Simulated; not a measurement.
## Nudged elastic band run: C2H9NSi

Input file:

```yaml
crystal:
  periodic: [false, false, false]
  atoms:
    - { symbol: Si, position_ang: [0.277674, 0.001555, -0.026519] }
    - { symbol: "N", position_ang: [0.722801, -0.239753, 1.664328] }
    - { symbol: H, position_ang: [-0.035627, -0.40483, 2.334626] }
    - { symbol: H, position_ang: [1.376379, 0.435154, 2.072879] }
    - { symbol: H, position_ang: [1.585557, 0.134473, -0.769682] }
    - { symbol: C, position_ang: [-0.764874, 1.555369, -0.401516] }
    - { symbol: H, position_ang: [-1.74986, 1.519714, 0.11124] }
    - { symbol: H, position_ang: [-0.24401, 2.477697, -0.067911] }
    - { symbol: H, position_ang: [-0.958064, 1.655132, -1.491288] }
    - { symbol: C, position_ang: [-0.663661, -1.541058, -0.607043] }
    - { symbol: H, position_ang: [-1.61824, -1.661754, -0.051512] }
    - { symbol: H, position_ang: [-0.913992, -1.475205, -1.686408] }
    - { symbol: H, position_ang: [-0.059083, -2.456593, -0.445297] }
basis:
  gaussian: { orbitals: def2-SVP }
hamiltonian:
  xc: revpbe
neb:
  order_check: false
  images: 7
  f_tol: 0.03
  max_iterations: 60
  max_displacement: 0.5
  optimiser: lbfgs
  final_atoms:
    - { symbol: Si, position_ang: [0.40106062, 0.11344991, -0.88000768] }
    - { symbol: "N", position_ang: [1.07547085, -0.01414535, 1.11298705] }
    - { symbol: H, position_ang: [0.31826396, -0.12410276, 1.8106353] }
    - { symbol: H, position_ang: [1.60648803, 0.8327226, 1.3631623] }
    - { symbol: H, position_ang: [1.71856534, -0.81158253, 1.22407267] }
    - { symbol: C, position_ang: [-0.90487641, 1.49293719, -0.39844938] }
    - { symbol: H, position_ang: [-1.58497213, 1.63505195, -1.26842534] }
    - { symbol: H, position_ang: [-1.5550836, 1.25651297, 0.47725086] }
    - { symbol: H, position_ang: [-0.42890893, 2.48319849, -0.22307939] }
    - { symbol: C, position_ang: [-0.73658026, -1.46498273, -0.65026594] }
    - { symbol: H, position_ang: [-1.40216393, -1.45386548, 0.24548786] }
    - { symbol: H, position_ang: [-1.4027024, -1.53525666, -1.5395203] }
    - { symbol: H, position_ang: [-0.14956115, -2.41003658, -0.637951] }
  initial_path:
    images:
      - { positions_ang: [[0.277674, 0.001555, -0.026519], [0.722801, -0.239753, 1.664328], [-0.035627, -0.40483, 2.334626], [1.376379, 0.435154, 2.072879], [1.585557, 0.134473, -0.769682], [-0.764874, 1.555369, -0.401516], [-1.74986, 1.519714, 0.11124], [-0.24401, 2.477697, -0.067911], [-0.958064, 1.655132, -1.491288], [-0.663661, -1.541058, -0.607043], [-1.61824, -1.661754, -0.051512], [-0.913992, -1.475205, -1.686408], [-0.059083, -2.456593, -0.445297]] }
      - { positions_ang: [[0.2083308, 0.00102224, -0.01952218], [0.82413167, -0.18030041, 1.66756273], [0.03507914, -0.3713285, 2.30145992], [1.53288685, 0.3932994, 2.10779701], [1.59730123, 0.09982499, -0.50126133], [-0.79192003, 1.54824663, -0.45810274], [-1.79356724, 1.45866557, -0.1362365], [-0.39744858, 2.43630398, -0.01179371], [-0.80757176, 1.71675359, -1.50242216], [-0.71777063, -1.53702138, -0.61168544], [-1.56022646, -1.75504589, 0.01647038], [-1.09418996, -1.41416102, -1.61097497], [-0.08003503, -2.39635819, -0.60539401]] }
      - { positions_ang: [[0.13898759, 0.00048948, -0.01252536], [0.92546235, -0.12084782, 1.67079746], [0.10578527, -0.33782701, 2.26829385], [1.6893947, 0.35144479, 2.14271502], [1.60904546, 0.06517699, -0.23284066], [-0.81896606, 1.54112425, -0.51468947], [-1.83727449, 1.39761713, -0.383713], [-0.55088717, 2.39491095, 0.04432357], [-0.65707951, 1.77837518, -1.51355633], [-0.77188026, -1.53298477, -0.61632788], [-1.50221292, -1.84833777, 0.08445277], [-1.27438792, -1.35311704, -1.53554194], [-0.10098705, -2.33612337, -0.76549102]] }
      - { positions_ang: [[0.06964439, -4.328e-05, -0.00552854], [1.02679302, -0.06139524, 1.67403219], [0.17649141, -0.30432551, 2.23512777], [1.84590255, 0.30959019, 2.17763304], [1.62078969, 0.03052898, 0.03558], [-0.8460121, 1.53400188, -0.57127621], [-1.88098173, 1.3365687, -0.6311895], [-0.70432575, 2.35351793, 0.10044086], [-0.50658727, 1.83999677, -1.52469049], [-0.82598989, -1.52894815, -0.62097033], [-1.44419938, -1.94162966, 0.15243515], [-1.45458587, -1.29207306, -1.4601089], [-0.12193908, -2.27588856, -0.92558803]] }
      - { positions_ang: [[0.00030119, -0.00057604, 0.00146828], [1.1281237, -0.00194265, 1.67726692], [0.24719754, -0.27082401, 2.2019617], [2.0024104, 0.26773559, 2.21255105], [1.63253392, -0.00411902, 0.30400067], [-0.87305813, 1.52687951, -0.62786294], [-1.92468897, 1.27552027, -0.878666], [-0.85776433, 2.3121249, 0.15655814], [-0.35609503, 1.90161836, -1.53582466], [-0.88009952, -1.52491154, -0.62561277], [-1.38618583, -2.03492154, 0.22041754], [-1.63478383, -1.23102908, -1.38467587], [-0.1428911, -2.21565374, -1.08568504]] }
      - { positions_ang: [[0.10049105, 0.02793045, -0.21890071], [1.11496049, -0.00499333, 1.53619695], [0.26496415, -0.2341437, 2.1041301], [1.90342981, 0.40898234, 2.00020386], [1.65404178, -0.2059849, 0.53401867], [-0.8810127, 1.51839393, -0.57050955], [-1.83975976, 1.36540319, -0.97610584], [-1.03209415, 2.04822192, 0.23673132], [-0.3742985, 2.04701339, -1.20763834], [-0.8442197, -1.50992933, -0.63177606], [-1.39018036, -1.88965753, 0.22668512], [-1.57676347, -1.30708597, -1.42338698], [-0.14455861, -2.26424945, -0.97375153]] }
      - { positions_ang: [[0.2006809, 0.05643693, -0.4392697], [1.10179727, -0.008044, 1.39512698], [0.28273075, -0.19746339, 2.0062985], [1.80444921, 0.55022909, 1.78785668], [1.67554963, -0.40785078, 0.76403667], [-0.88896727, 1.50990835, -0.51315616], [-1.75483055, 1.45528611, -1.07354567], [-1.20642397, 1.78431894, 0.3169045], [-0.39250198, 2.19240842, -0.87945202], [-0.80833989, -1.49494713, -0.63793936], [-1.39417488, -1.74439351, 0.2329527], [-1.51874311, -1.38314287, -1.46209809], [-0.14622612, -2.31284516, -0.86181802]] }
      - { positions_ang: [[0.30087076, 0.08494342, -0.65963869], [1.08863406, -0.01109468, 1.25405701], [0.30049735, -0.16078308, 1.9084669], [1.70546862, 0.69147585, 1.57550949], [1.69705749, -0.60971666, 0.99405467], [-0.89692184, 1.50142277, -0.45580277], [-1.66990134, 1.54516903, -1.17098551], [-1.38075378, 1.52041596, 0.39707768], [-0.41070545, 2.33780345, -0.5512657], [-0.77246007, -1.47996493, -0.64410265], [-1.39816941, -1.5991295, 0.23922028], [-1.46072276, -1.45919977, -1.50080919], [-0.14789364, -2.36144087, -0.74988451]] }
      - { positions_ang: [[0.40106062, 0.11344991, -0.88000768], [1.07547085, -0.01414535, 1.11298705], [0.31826396, -0.12410276, 1.8106353], [1.60648803, 0.8327226, 1.3631623], [1.71856534, -0.81158253, 1.22407267], [-0.90487641, 1.49293719, -0.39844938], [-1.58497213, 1.63505195, -1.26842534], [-1.5550836, 1.25651297, 0.47725086], [-0.42890893, 2.48319849, -0.22307939], [-0.73658026, -1.46498273, -0.65026594], [-1.40216393, -1.45386548, 0.24548786], [-1.4027024, -1.53525666, -1.5395203], [-0.14956115, -2.41003658, -0.637951]] }
```

Command:

```bash
$ dft run input.yaml --threads 2 --pin off --max-ram 3072MiB --backend cpu --events-out ev --progress --plain --runs-dir out
```

Output, in part (warnings, iteration lines):

```
NEB end point (image 0): max|allowed force component| = 2.111e-2 eV/Å (the criterion of neb.relax_end_points is 1.000e-2)
NEB end point (image 8): max|allowed force component| = 1.519e-2 eV/Å (the criterion of neb.relax_end_points is 1.000e-2)
NEB iter   1: max|band force component| = 8.894e0 eV/Å  barrier→ = 5.8774 eV  barrier← = 4.2563 eV  Δτ_max = 0.1516 Å  (253 SCF iters)
NEB iter   2: max|band force component| = 5.197e0 eV/Å  barrier→ = 4.5086 eV  barrier← = 2.8875 eV  Δτ_max = 0.0597 Å  (217 SCF iters)
NEB iter   3: max|band force component| = 3.942e0 eV/Å  barrier→ = 4.1206 eV  barrier← = 2.4996 eV  Δτ_max = 0.1244 Å  (205 SCF iters)
NEB iter   4: max|band force component| = 2.941e0 eV/Å  barrier→ = 3.7108 eV  barrier← = 2.0897 eV  Δτ_max = 0.1574 Å  (203 SCF iters)
NEB iter   5: max|band force component| = 3.173e0 eV/Å  barrier→ = 3.5737 eV  barrier← = 1.9527 eV  Δτ_max = 0.0553 Å  (198 SCF iters)
NEB iter   6: max|band force component| = 1.218e0 eV/Å  barrier→ = 3.4537 eV  barrier← = 1.8326 eV  Δτ_max = 0.0386 Å  (203 SCF iters)
NEB iter   7: max|band force component| = 1.998e0 eV/Å  barrier→ = 3.3284 eV  barrier← = 1.7073 eV  Δτ_max = 0.0364 Å  (206 SCF iters)
NEB iter   8: max|band force component| = 1.314e0 eV/Å  barrier→ = 3.2818 eV  barrier← = 1.6607 eV  Δτ_max = 0.0235 Å  (204 SCF iters)
NEB iter   9: max|band force component| = 1.750e0 eV/Å  barrier→ = 3.2196 eV  barrier← = 1.5985 eV  Δτ_max = 0.0286 Å  (207 SCF iters)
NEB iter  10: max|band force component| = 8.113e-1 eV/Å  barrier→ = 3.1839 eV  barrier← = 1.5629 eV  Δτ_max = 0.0284 Å  (200 SCF iters)
NEB iter  11: max|band force component| = 1.658e0 eV/Å  barrier→ = 3.1153 eV  barrier← = 1.4942 eV  Δτ_max = 0.0291 Å  (205 SCF iters)
NEB iter  12: max|band force component| = 9.521e-1 eV/Å  barrier→ = 3.0881 eV  barrier← = 1.4670 eV  Δτ_max = 0.0163 Å  (196 SCF iters)
NEB iter  13: max|band force component| = 1.261e0 eV/Å  barrier→ = 3.0547 eV  barrier← = 1.4336 eV  Δτ_max = 0.0215 Å  (201 SCF iters)
NEB iter  14: max|band force component| = 6.203e-1 eV/Å  barrier→ = 3.0335 eV  barrier← = 1.4124 eV  Δτ_max = 0.0264 Å  (195 SCF iters)
NEB iter  15: max|band force component| = 1.397e0 eV/Å  barrier→ = 2.9878 eV  barrier← = 1.3668 eV  Δτ_max = 0.0244 Å  (198 SCF iters)
NEB iter  16: max|band force component| = 7.441e-1 eV/Å  barrier→ = 2.9724 eV  barrier← = 1.3514 eV  Δτ_max = 0.0123 Å  (194 SCF iters)
NEB iter  17: max|band force component| = 9.632e-1 eV/Å  barrier→ = 2.9545 eV  barrier← = 1.3334 eV  Δτ_max = 0.0171 Å  (193 SCF iters)
NEB iter  18: max|band force component| = 7.123e-1 eV/Å  barrier→ = 2.9426 eV  barrier← = 1.3215 eV  CI = image 5  Δτ_max = 0.0139 Å  (188 SCF iters)
NEB iter  19: max|band force component| = 6.859e-1 eV/Å  barrier→ = 2.9575 eV  barrier← = 1.3365 eV  CI = image 5  Δτ_max = 0.1893 Å  (186 SCF iters)
NEB iter  20: max|band force component| = 1.386e0 eV/Å  barrier→ = 3.0178 eV  barrier← = 1.3968 eV  CI = image 5  Δτ_max = 0.0252 Å  (206 SCF iters)
NEB iter  21: max|band force component| = 8.660e-1 eV/Å  barrier→ = 2.9903 eV  barrier← = 1.3692 eV  CI = image 5  Δτ_max = 0.0234 Å  (184 SCF iters)
NEB iter  22: max|band force component| = 8.403e-1 eV/Å  barrier→ = 2.9661 eV  barrier← = 1.3450 eV  CI = image 5  Δτ_max = 0.1396 Å  (178 SCF iters)
NEB iter  23: max|band force component| = 1.304e0 eV/Å  barrier→ = 2.9970 eV  barrier← = 1.3759 eV  CI = image 5  Δτ_max = 0.0212 Å  (201 SCF iters)
NEB iter  24: max|band force component| = 5.677e-1 eV/Å  barrier→ = 2.9772 eV  barrier← = 1.3561 eV  CI = image 5  Δτ_max = 0.0134 Å  (207 SCF iters)
NEB iter  25: max|band force component| = 6.427e-1 eV/Å  barrier→ = 2.9641 eV  barrier← = 1.3430 eV  CI = image 5  Δτ_max = 0.0101 Å  (192 SCF iters)
NEB iter  26: max|band force component| = 4.348e-1 eV/Å  barrier→ = 2.9569 eV  barrier← = 1.3359 eV  CI = image 5  Δτ_max = 0.0176 Å  (189 SCF iters)
NEB iter  27: max|band force component| = 6.956e-1 eV/Å  barrier→ = 2.9448 eV  barrier← = 1.3237 eV  CI = image 5  Δτ_max = 0.0113 Å  (190 SCF iters)
NEB iter  28: max|band force component| = 3.192e-1 eV/Å  barrier→ = 2.9416 eV  barrier← = 1.3205 eV  CI = image 5  Δτ_max = 0.0062 Å  (188 SCF iters)
NEB iter  29: max|band force component| = 4.819e-1 eV/Å  barrier→ = 2.9389 eV  barrier← = 1.3179 eV  CI = image 5  Δτ_max = 0.0075 Å  (173 SCF iters)
NEB iter  30: max|band force component| = 2.286e-1 eV/Å  barrier→ = 2.9373 eV  barrier← = 1.3162 eV  CI = image 5  Δτ_max = 0.0101 Å  (172 SCF iters)
NEB iter  31: max|band force component| = 5.096e-1 eV/Å  barrier→ = 2.9346 eV  barrier← = 1.3135 eV  CI = image 5  Δτ_max = 0.0082 Å  (195 SCF iters)
NEB iter  32: max|band force component| = 2.449e-1 eV/Å  barrier→ = 2.9336 eV  barrier← = 1.3125 eV  CI = image 5  Δτ_max = 0.0057 Å  (174 SCF iters)
NEB iter  33: max|band force component| = 4.315e-1 eV/Å  barrier→ = 2.9325 eV  barrier← = 1.3114 eV  CI = image 5  Δτ_max = 0.0068 Å  (156 SCF iters)
NEB iter  34: max|band force component| = 1.802e-1 eV/Å  barrier→ = 2.9317 eV  barrier← = 1.3106 eV  CI = image 5  Δτ_max = 0.0080 Å  (176 SCF iters)
NEB iter  35: max|band force component| = 4.334e-1 eV/Å  barrier→ = 2.9303 eV  barrier← = 1.3093 eV  CI = image 5  Δτ_max = 0.0070 Å  (187 SCF iters)
NEB iter  36: max|band force component| = 2.090e-1 eV/Å  barrier→ = 2.9296 eV  barrier← = 1.3085 eV  CI = image 5  Δτ_max = 0.0056 Å  (172 SCF iters)
NEB iter  37: max|band force component| = 4.079e-1 eV/Å  barrier→ = 2.9286 eV  barrier← = 1.3075 eV  CI = image 5  Δτ_max = 0.0064 Å  (157 SCF iters)
NEB iter  38: max|band force component| = 1.598e-1 eV/Å  barrier→ = 2.9279 eV  barrier← = 1.3068 eV  CI = image 5  Δτ_max = 0.0069 Å  (173 SCF iters)
NEB iter  39: max|band force component| = 3.896e-1 eV/Å  barrier→ = 2.9266 eV  barrier← = 1.3056 eV  CI = image 5  Δτ_max = 0.0062 Å  (161 SCF iters)
NEB iter  40: max|band force component| = 1.861e-1 eV/Å  barrier→ = 2.9260 eV  barrier← = 1.3049 eV  CI = image 5  Δτ_max = 0.0055 Å  (175 SCF iters)
NEB iter  41: max|band force component| = 3.902e-1 eV/Å  barrier→ = 2.9249 eV  barrier← = 1.3039 eV  CI = image 5  Δτ_max = 0.0061 Å  (156 SCF iters)
NEB iter  42: max|band force component| = 1.507e-1 eV/Å  barrier→ = 2.9243 eV  barrier← = 1.3032 eV  CI = image 5  Δτ_max = 0.0060 Å  (173 SCF iters)
NEB iter  43: max|band force component| = 3.568e-1 eV/Å  barrier→ = 2.9231 eV  barrier← = 1.3021 eV  CI = image 5  Δτ_max = 0.0057 Å  (157 SCF iters)
NEB iter  44: max|band force component| = 1.683e-1 eV/Å  barrier→ = 2.9225 eV  barrier← = 1.3014 eV  CI = image 5  Δτ_max = 0.0053 Å  (174 SCF iters)
NEB iter  45: max|band force component| = 3.751e-1 eV/Å  barrier→ = 2.9215 eV  barrier← = 1.3004 eV  CI = image 5  Δτ_max = 0.0059 Å  (156 SCF iters)
NEB iter  46: max|band force component| = 1.425e-1 eV/Å  barrier→ = 2.9209 eV  barrier← = 1.2998 eV  CI = image 5  Δτ_max = 0.0053 Å  (171 SCF iters)
NEB iter  47: max|band force component| = 3.294e-1 eV/Å  barrier→ = 2.9199 eV  barrier← = 1.2988 eV  CI = image 5  Δτ_max = 0.0053 Å  (155 SCF iters)
NEB iter  48: max|band force component| = 1.533e-1 eV/Å  barrier→ = 2.9193 eV  barrier← = 1.2982 eV  CI = image 5  Δτ_max = 0.0051 Å  (171 SCF iters)
NEB iter  49: max|band force component| = 3.620e-1 eV/Å  barrier→ = 2.9183 eV  barrier← = 1.2972 eV  CI = image 5  Δτ_max = 0.0057 Å  (156 SCF iters)
NEB iter  50: max|band force component| = 1.343e-1 eV/Å  barrier→ = 2.9178 eV  barrier← = 1.2967 eV  CI = image 5  Δτ_max = 0.0047 Å  (172 SCF iters)
NEB iter  51: max|band force component| = 3.055e-1 eV/Å  barrier→ = 2.9169 eV  barrier← = 1.2958 eV  CI = image 5  Δτ_max = 0.0049 Å  (154 SCF iters)
NEB iter  52: max|band force component| = 1.404e-1 eV/Å  barrier→ = 2.9163 eV  barrier← = 1.2952 eV  CI = image 5  Δτ_max = 0.0050 Å  (172 SCF iters)
NEB iter  53: max|band force component| = 3.509e-1 eV/Å  barrier→ = 2.9154 eV  barrier← = 1.2943 eV  CI = image 5  Δτ_max = 0.0055 Å  (155 SCF iters)
NEB iter  54: max|band force component| = 1.266e-1 eV/Å  barrier→ = 2.9148 eV  barrier← = 1.2938 eV  CI = image 5  Δτ_max = 0.0042 Å  (173 SCF iters)
NEB iter  55: max|band force component| = 2.845e-1 eV/Å  barrier→ = 2.9140 eV  barrier← = 1.2929 eV  CI = image 5  Δτ_max = 0.0045 Å  (154 SCF iters)
NEB iter  56: max|band force component| = 1.291e-1 eV/Å  barrier→ = 2.9135 eV  barrier← = 1.2924 eV  CI = image 5  Δτ_max = 0.0048 Å  (171 SCF iters)
NEB iter  57: max|band force component| = 3.413e-1 eV/Å  barrier→ = 2.9126 eV  barrier← = 1.2915 eV  CI = image 5  Δτ_max = 0.0054 Å  (155 SCF iters)
NEB iter  58: max|band force component| = 1.259e-1 eV/Å  barrier→ = 2.9121 eV  barrier← = 1.2910 eV  CI = image 5  Δτ_max = 0.0038 Å  (173 SCF iters)
NEB iter  59: max|band force component| = 2.659e-1 eV/Å  barrier→ = 2.9114 eV  barrier← = 1.2903 eV  CI = image 5  Δτ_max = 0.0042 Å  (155 SCF iters)
NEB iter  60: max|band force component| = 1.192e-1 eV/Å  barrier→ = 2.9109 eV  barrier← = 1.2898 eV  CI = image 5  Δτ_max = 0.0047 Å  (165 SCF iters)
Error: NEB band did not converge after 60 iterations: max|band force component| = 1.19e-1 eV/Å (threshold 3.0e-2); raise `neb.max_iterations` in a new run, which can start from the last band evaluated (`neb.initial_path`, with `crystal.atoms` and `neb.final_atoms` set to its first and last images), …
```

It did not converge within its limit. The band didn't meet its force threshold, so its energies are provisional: the largest band force was still 0.12 eV/Å, and over the last iterations the top stayed at 2.91 eV. The orbitals stay closed-shell, which can raise the energy where a bond breaks towards radicals; this wasn't checked here.

Final band (atoms are numbered from 1 in the order of the input):

```csv
image,path coordinate (Å),energy (kJ/mol),Si1–H5 (Å),N2–H5 (Å)
0,0.00,0.0,1.51,2.61
1,0.69,2.4,1.51,2.58
2,1.39,8.6,1.51,2.54
3,2.13,18.7,1.51,2.45
4,2.88,111.3,1.51,2.03
5,3.63,280.9,1.68,1.35
6,4.38,181.4,2.32,1.03
7,5.12,161.3,2.59,1.03
8,5.87,156.4,2.65,1.03
```

The run took 9.4 min on 2 threads of Arm Neoverse V2, with other jobs on the host, peak memory 0.13 GiB.
